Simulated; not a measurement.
Tl61+, 20 electrons, occupied as [Ne] 3s2 3p4 3d2 4p2 (not the ground configuration).

Calculated with a radial shooting solver on a logarithmic mesh with Libxc functionals: scalar-relativistic Kohn-Sham, LDA (Slater exchange, Perdew-Wang correlation), spin-polarised, spherical densities, finite nucleus; open shells are filled with parallel spins first (spin-orbit coupling, left out, can overturn this in heavy ions); Fermi nuclear charge, rms radius 5.4759 fm.

Energy parts (hartree):
total: -16097.5861
kinetic: 18555.8777
electron-nucleus: -36265.4493
Hartree: 1806.5867
exchange-correlation: -194.6012

Orbitals (lengths in bohr, moments of r in powers of bohr; r(90%) holds 90 % of the orbital's charge):
orbital  occ.  eigenvalue (hartree)  r(90%)       <r^4>  <1/r>
1s up       1             -3317.281  0.0299   3.762e-07  99.32
1s down     1             -3316.821  0.0299   3.761e-07  99.32
2s up       1             -729.0170   0.106  0.00005252  23.50
2s down     1             -728.1961   0.106  0.00005236  23.51
2p up       3             -651.9945   0.101  0.00004261  20.74
2p down     3             -651.1671   0.101  0.00004247  20.75
3s up       1             -281.9630   0.244    0.001501  9.309
3s down     1             -280.4984   0.244    0.001506  9.294
3p up       3             -259.4755   0.247    0.001553  8.513
3p down     1             -257.9969   0.247    0.001558  8.500
3d up       2             -240.3170   0.225    0.001048  8.000
3d down     0             -238.8143   0.225    0.001051  8.001
4s up       0             -146.4429   0.447     0.01760  4.829
4s down     0             -145.2215   0.448     0.01774  4.822
4p up       2             -137.4464   0.458     0.01924  4.510
4p down     0             -136.2351   0.459     0.01943  4.503
4d up       0             -129.5737   0.448     0.01727  4.289
4d down     0             -128.4042   0.449     0.01742  4.287

The highest occupied level is 4p up at -3740.1 eV. The configuration is held as typed, so some empty levels lie below it. Spin moment in Bohr magnetons: 6. The density falls to 0.001 e/bohr^3 at r = 0.78 bohr.

Run time: the run behind this took 0.18 s (wall time) on one thread (processor not recorded).
